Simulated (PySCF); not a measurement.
Intended: H2AlO2, charge +1, singlet, at a GFN2-xTB geometry (such geometries of metal compounds can be far from the true shape), DF-MP2/cc-pVDZ in PySCF.

Input for PySCF:
```python
from pyscf import gto, scf, mp

mol = gto.M(
    atom='''
Al    0.001465    0.023031    0.006856
O     1.183215    0.178497   -1.070694
H     1.855245    0.693747   -1.530383
O    -1.190777   -0.297418    1.035295
H    -1.813787   -0.041783    1.724448
''',
    basis='cc-pvdz',
    charge=1,
    spin=0,
    verbose=4,
)

mf = scf.RHF(mol)
mf = mf.density_fit(auxbasis='def2-universal-jkfit')
mf.kernel()

pt = mp.MP2(mf, frozen=7)
pt.kernel()
print('E(MP2) = %.10f' % pt.e_corr)
```

The log (banner, timings and long lists left out):

```
PySCF version 2.14.0

[INPUT] verbose = 4
[INPUT] num. atoms = 5
[INPUT] num. electrons = 30
[INPUT] charge = 1
[INPUT] spin (= nelec alpha-beta = 2S) = 0
[INPUT] symmetry False subgroup None
[INPUT] Mole.unit = angstrom
[INPUT] Symbol           X                Y                Z      unit          X                Y                Z       unit  Magmom
[INPUT]  1 Al     0.001465000000   0.023031000000   0.006856000000 AA    0.002768448772   0.043522282375   0.012955962310 Bohr   0.0
[INPUT]  2 O      1.183215000000   0.178497000000  -1.070694000000 AA    2.235952296477   0.337310444056  -2.023318423215 Bohr   0.0
[INPUT]  3 H      1.855245000000   0.693747000000  -1.530383000000 AA    3.505904943969   1.310991829739  -2.892004735690 Bohr   0.0
[INPUT]  4 O     -1.190777000000  -0.297418000000   1.035295000000 AA   -2.250242405431  -0.562038564516   1.956424008132 Bohr   0.0
[INPUT]  5 H     -1.813787000000  -0.041783000000   1.724448000000 AA   -3.427560678296  -0.078958426663   3.258734436054 Bohr   0.0

nuclear repulsion = 95.5162900250708
number of shells = 21
number of NR pGTOs = 107
number of NR cGTOs = 56
basis = cc-pvdz
ecp = {}

******** <class 'pyscf.df.df_jk.DFRHF'> ********
method = DFRHF
initial guess = minao
damping factor = 0
level_shift factor = 0
DIIS = <class 'pyscf.scf.diis.CDIIS'>
diis_start_cycle = 1
diis_space = 8
diis_damp = 0
SCF conv_tol = 1e-09
SCF conv_tol_grad = None
SCF max_cycles = 50
direct_scf = False
Set gradient conv threshold to 3.16228e-05
Initial guess from minao.
******** <class 'pyscf.df.df.DF'> ********
auxbasis = def2-universal-jkfit
init E= -392.979849749886
  HOMO = -0.521704141735582  LUMO = -0.133505529454079  gap/eV = 10.56342
cycle= 1 E= -392.542402250755  delta_E= 0.437  |g|= 0.617  |ddm|= 1.87
  HOMO = -0.674442504347691  LUMO = -0.190966623408223  gap/eV = 13.15605
cycle= 2 E= -392.59933254214  delta_E= -0.0569  |g|= 0.379  |ddm|= 0.618
  HOMO = -0.756840974624352  LUMO = -0.194334844769651  gap/eV = 15.30657
cycle= 3 E= -392.625932592492  delta_E= -0.0266  |g|= 0.0431  |ddm|= 0.204
  HOMO = -0.744994491242061  LUMO = -0.186423601663109  gap/eV = 15.19949
cycle= 4 E= -392.626619756447  delta_E= -0.000687  |g|= 0.00705  |ddm|= 0.0463
  HOMO = -0.74457921552558  LUMO = -0.186620547777328  gap/eV = 15.18283
cycle= 5 E= -392.626653845113  delta_E= -3.41e-05  |g|= 0.00224  |ddm|= 0.0104
  HOMO = -0.744425757427345  LUMO = -0.186749637838124  gap/eV = 15.17514
cycle= 6 E= -392.62665759707  delta_E= -3.75e-06  |g|= 0.000378  |ddm|= 0.00439
  HOMO = -0.744405778416973  LUMO = -0.186774472245332  gap/eV = 15.17392
cycle= 7 E= -392.626657701632  delta_E= -1.05e-07  |g|= 6.67e-05  |ddm|= 0.000757
  HOMO = -0.744394590322529  LUMO = -0.186772453699423  gap/eV = 15.17367
cycle= 8 E= -392.62665770514  delta_E= -3.51e-09  |g|= 1.82e-05  |ddm|= 0.000148
  HOMO = -0.744391850516057  LUMO = -0.186774221040038  gap/eV = 15.17355
cycle= 9 E= -392.626657705383  delta_E= -2.43e-10  |g|= 3.84e-06  |ddm|= 3.37e-05
  HOMO = -0.744391545857985  LUMO = -0.186773950798398  gap/eV = 15.17355
Extra cycle  E= -392.626657705394  delta_E= -1.12e-11  |g|= 1.8e-06  |ddm|= 5.25e-06
converged SCF energy = -392.626657705394

******** <class 'pyscf.mp.dfmp2.DFRMP2'> ********
nocc = 8, nmo = 49
frozen orbitals 7
E(DFRMP2) = -393.047892774996  E_corr = -0.421235069601765
E(SCS-DFRMP2) = -393.035222390976  E_corr = -0.408564685581629
E_corr(same-spin) = -0.11182776685441
E_corr(oppo-spin) = -0.309407302747355
E(MP2) = -0.4212350696
```

Question: Find the mistake and give the fix.

Answer: pt.e_corr was printed as the total energy. The run ends without an error and prints the correlation energy, -0.42124 Eh, under the name of the total, which is -393.04789 Eh. Mend: pt.e_tot.
```diff
 pt.kernel()
-print('E(MP2) = %.10f' % pt.e_corr)
+print('E(MP2) = %.10f' % pt.e_tot)
```
